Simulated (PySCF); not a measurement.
## Two-component Hartree-Fock for Po²⁺ (polonium, charge +2)

Start: [Xe] 4f14 5d10 6s2 6p2; 6p1/2 filled at m_j = -1/2, +1/2. Calculated with PySCF 2.14 in x2c-TZVPPall-2c with one added diffuse shell each of s, p, d, f type (12s12p10d4f, 126 functions): generalised Hartree-Fock with the X2C-1e Hamiltonian and a Gaussian nucleus; spin-orbit coupling (SO) screened by Boettger's factors.

| spinor shell | electrons | ε, screened SO (eV) | weight of nominal j (screened SO) | rms radius, screened SO (bohr) |
| --- | --- | --- | --- | --- |
| 1s1/2 | 2 | -93617.4 | 1.000 | 0.0175 |
| 2s1/2 | 2 | -17068.2 | 1.000 | 0.0706 |
| 2p1/2 | 2 | -16382.2 | 1.000 | 0.0596 |
| 2p3/2 | 4 | -13921.3 | 1.000 | 0.0681 |
| 3s1/2 | 2 | -4229.9 | 1.000 | 0.180 |
| 3p1/2 | 2 | -3920.7 | 1.000 | 0.172 |
| 3p3/2 | 4 | -3360.3 | 1.000 | 0.189 |
| 3d3/2 | 4 | -2861.0 | 1.000 | 0.165 |
| 3d5/2 | 6 | -2743.0 | 1.000 | 0.170 |
| 4s1/2 | 2 | -1037.6 | 1.000 | 0.393 |
| 4p1/2 | 2 | -901.48 | 1.000 | 0.396 |
| 4p3/2 | 4 | -760.41 | 1.000 | 0.431 |
| 4d3/2 | 4 | -539.17 | 1.000 | 0.437 |
| 4d5/2 | 6 | -512.11 | 1.000 | 0.448 |
| 4f5/2 | 6 | -221.57 | 1.000 | 0.465 |
| 4f7/2 | 8 | -215.60 | 1.000 | 0.467 |
| 5s1/2 | 2 | -214.22 | 1.000 | 0.866 |
| 5p1/2 | 2 | -164.14 | 1.000 | 0.924 |
| 5p3/2 | 4 | -135.96 | 1.000 | 1.01 |
| 5d3/2 | 4 | -62.408 | 1.000 | 1.23 |
| 5d5/2 | 6 | -58.358 | 1.000 | 1.26 |
| 6s1/2 | 2 | -37.761 | 1.000 | 2.14 |
| 6p1/2 | 2 | -26.825 | 1.000 | 2.49 |

| quantity | screened SO |
| --- | --- |
| E (hartree) | -22218.86824 |
| M_J | 0 |
| ⟨J²⟩ | 0.000 |
| ⟨L²⟩ | 1.523 |
| ⟨S²⟩ | 1.523 |

Breit and QED terms are absent; they matter most for the inner s and p1/2 levels.

Densities and radii are taken from the X2C orbitals without a picture-change correction, which distorts them close to the nucleus.

Run time: the PySCF run behind this took 6.7 s (wall time) on 4 threads of Arm Neoverse V2. The host was shared with other jobs, which can slow a run. Work shared with other runs, such as the integrals, isn't counted.
